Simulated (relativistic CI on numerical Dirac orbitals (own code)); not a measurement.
**Line list: Electric-dipole lines, Lr41+**

Computed by Dirac-Coulomb-Breit CI, KLI orbitals optimised for each configuration, model QED (radiative potential, 1s self-energy scaled to tabulated hydrogen-like ionisation energies), unscaled Slater integrals (own radial code, finite nucleus).

Configurations in the expansion (outside the closed core [Kr]): 4d¹⁰4f¹⁴5s², 4d¹⁰4f¹⁴5s5p, 4d¹⁰4f¹⁴5s5d, 4d¹⁰4f¹⁴5s5f, 4d¹⁰4f¹⁴5p5d, 4d¹⁰4f¹⁴5s5g, 4d¹⁰4f¹³5s²5p, 4d¹⁰4f¹³5s²5d, 4d¹⁰4f¹⁴5s6s, 4d¹⁰4f¹⁴5p5g, 4d¹⁰4f¹⁴5d5f, 4d¹⁰4f¹⁴5s6p, 4d¹⁰4f¹³5s²5f, 4d¹⁰4f¹⁴5s6d, 4d⁹4f¹⁴5s²5p, 4d¹⁰4f¹³5s²6s, 4d¹⁰4f¹⁴5s6f, 4d¹⁰4f¹⁴5p², 4d¹⁰4f¹³5p³, 4d¹⁰4f¹³5p²5d, 4d¹⁰4f¹⁴5d², 4d¹⁰4f¹³5p5d², 4d¹⁰4f¹³5d³, 4d¹⁰4f¹⁴5f², 4d¹⁰4f¹³5p5f², 4d¹⁰4f¹³5d5f², 4d¹⁰4f¹⁴5p5f, 4d¹⁰4f¹³5p²5f, 4d¹⁰4f¹³5p5d5f, 4d¹⁰4f¹⁴5g², 4d¹⁰4f¹³5p5g², 4d¹⁰4f¹³5d5g², 4d¹⁰4f¹⁴5d5g, 4d¹⁰4f¹³5p5d5g, 4d¹⁰4f¹³5d²5g. Double excitations out of closed p, d and f shells are left out; levels of such configurations are missing from the list, as are those of other unlisted configurations, and high levels can miss mixing partners. These lack a partner that the ground configuration has and come out too high: 4d⁹4f¹⁴5s²5p, 4d¹⁰4f¹³5s²6s, 4d¹⁰4f¹³5s²5f.

| λ vac (nm) | Lower | Upper | A (s⁻¹) | gf | Branching (%) |
| --- | --- | --- | --- | --- | --- |
| 2.7428 | 4d¹⁰4f¹³5s²5p ³D3 [9] | 4d⁹4f¹⁴5s²5p ³P°2 [91] | 4.82e+12 | 2.72e+00 | 96.0 |
| 2.7446 | 4d¹⁰4f¹³5s²5p ³G4 [10] | 4d⁹4f¹⁴5s²5p ³F°3 [92] | 4.12e+12 | 3.26e+00 | 90.5 |
| 4.0527 | 4d¹⁰4f¹³5s²5p ³G4 [10] | 4d¹⁰4f¹³5s²5d ³G°4 [46] | 1.46e+12 | 3.24e+00 | 56.4 |
| 4.0619 | 4d¹⁰4f¹³5s²5p ³D3 [9] | 4d¹⁰4f¹³5s²5d ³F°3 [44] | 1.86e+12 | 3.21e+00 | 74.9 |
| 4.0865 | 4d¹⁰4f¹³5s²5p ³G3 [13] | 4d¹⁰4f¹³5s²5d ³H°4 [53] | 2.50e+12 | 5.62e+00 | 97.3 |
| 4.0908 | 4d¹⁰4f¹³5s²5p ³G4 [10] | 4d¹⁰4f¹³5s²5d ³H°5 [42] | 2.51e+12 | 6.92e+00 | 97.5 |
| 4.1107 | 4d¹⁰4f¹⁴5p² ¹D2 [8] | 4d¹⁰4f¹⁴5p5d ³F°3 [38] | 1.82e+12 | 3.23e+00 | 45.2 |
| 4.1200 | 4d¹⁰4f¹³5s²5p ³D3 [9] | 4d¹⁰4f¹³5s²5d ³P°2 [41] | 2.21e+12 | 2.81e+00 | 97.3 |
| 4.1334 | 4d¹⁰4f¹⁴5p² ³P0 [4] | 4d¹⁰4f¹⁴5p5d ³D°1 [18] | 3.15e+12 | 2.42e+00 | 95.7 |
| 4.1480 | 4d¹⁰4f¹⁴5s5p ³P°1 [3] | 4d¹⁰4f¹⁴5s5d ³D2 [12] | 2.53e+12 | 3.26e+00 | 98.4 |
| 4.1696 | 4d¹⁰4f¹⁴5p5d ³F°3 [22] | 4d¹⁰4f¹⁴5d² ¹G4 [87] | 2.05e+12 | 4.81e+00 | 81.9 |
| 4.8537 | 4d¹⁰4f¹⁴5s5p ³P°2 [5] | 4d¹⁰4f¹⁴5p² ³P2 [19] | 1.33e+12 | 2.36e+00 | 46.4 |
| 4.9153 | 4d¹⁰4f¹⁴5s² ¹S0 [1] | 4d¹⁰4f¹⁴5s5p ¹P°1 [6] | 1.95e+12 | 2.12e+00 | 100.0 |
| 4.9262 | 4d¹⁰4f¹⁴5s5d ³D2 [12] | 4d¹⁰4f¹⁴5p5d ³F°3 [38] | 1.90e+12 | 4.83e+00 | 47.2 |
| 4.9799 | 4d¹⁰4f¹⁴5s5p ³P°1 [3] | 4d¹⁰4f¹⁴5p² ¹D2 [8] | 9.03e+11 | 1.68e+00 | 93.8 |
| 5.0838 | 4d¹⁰4f¹⁴5s5d ³D3 [15] | 4d¹⁰4f¹⁴5p5d ³F°4 [39] | 1.51e+12 | 5.28e+00 | 99.9 |
| 5.1065 | 4d¹⁰4f¹⁴5s5p ¹P°1 [6] | 4d¹⁰4f¹⁴5p² ³P2 [19] | 1.54e+12 | 3.01e+00 | 53.6 |
| 6.0954 | 4d¹⁰4f¹⁴5p5d ³F°2 [17] | 4d¹⁰4f¹⁴5p5f ³G3 [47] | 1.02e+12 | 3.99e+00 | 91.2 |
| 6.2252 | 4d¹⁰4f¹⁴5p5d ³F°3 [38] | 4d¹⁰4f¹⁴5p5f ³G4 [98] | 1.44e+12 | 7.53e+00 | 53.1 |
| 6.7205 | 4d¹⁰4f¹⁴5p5d ³F°4 [39] | 4d¹⁰4f¹⁴5p5f ³G5 [99] | 1.02e+12 | 7.62e+00 | 45.2 |
| 6.8252 | 4d¹⁰4f¹⁴5p5d ³D°3 [43] | 4d¹⁰4f¹⁴5p5f ¹G4 [109] | 1.72e+12 | 1.08e+01 | 59.1 |
| 6.8341 | 4d¹⁰4f¹⁴5s5d ³D3 [15] | 4d¹⁰4f¹⁴5s5f ³F°4 [33] | 7.48e+11 | 4.71e+00 | 99.8 |
| 6.9418 | 4d¹⁰4f¹⁴5s5d ¹D2 [16] | 4d¹⁰4f¹⁴5s5f ¹F°3 [34] | 7.56e+11 | 3.82e+00 | 83.2 |
| 7.0285 | 4d¹⁰4f¹⁴5p² ³P2 [19] | 4d¹⁰4f¹⁴5p5d ³D°3 [43] | 1.24e+12 | 6.45e+00 | 46.5 |
| 7.1188 | 4d¹⁰4f¹³5s²5p ³G5 [23] | 4d¹⁰4f¹³5s²5d ³H°6 [57] | 6.96e+11 | 6.87e+00 | 100.0 |
| 7.1191 | 4d¹⁰4f¹³5s²5p ³G4 [28] | 4d¹⁰4f¹³5s²5d ³H°5 [69] | 6.95e+11 | 5.81e+00 | 99.9 |
| 7.1391 | 4d¹⁰4f¹⁴5s5p ³P°2 [5] | 4d¹⁰4f¹⁴5s5d ³D3 [15] | 6.74e+11 | 3.60e+00 | 100.0 |
| 7.2313 | 4d¹⁰4f¹⁴5p² ³P1 [7] | 4d¹⁰4f¹⁴5p5d ³P°2 [21] | 5.68e+11 | 2.22e+00 | 78.9 |
| 7.2757 | 4d¹⁰4f¹⁴5p² ¹D2 [8] | 4d¹⁰4f¹⁴5p5d ³F°3 [22] | 4.89e+11 | 2.71e+00 | 88.8 |
| 7.4324 | 4d¹⁰4f¹⁴5s5p ¹P°1 [6] | 4d¹⁰4f¹⁴5s5d ¹D2 [16] | 5.34e+11 | 2.21e+00 | 69.2 |

Terms are leading LS components. Brackets give the number of a level in order of energy, since labels repeat. The list gives strong lines, with weight on those to low levels, without lines whose two gauges differ by over a factor of 2.5, among the lowest 400 of 10583 levels, so that lines to higher ones, which can be the strongest, are missing. Levels whose partners in the same complex of configurations lie outside the list can be far off, and so can their lines. Rates are taken at the computed energies, electric ones in the length gauge.

At this charge energies of transitions that change n are usually good to better than 1 %, and those within a shell (Δn = 0) to a few per cent.

LS names give the leading component of a level, which can be under half, so a name can repeat, a term be missing and a line seem to break the LS rules.

The run behind this took 13 s of wall time on one thread of Intel Xeon Platinum 8559C (Emerald Rapids). The host was shared with other jobs.
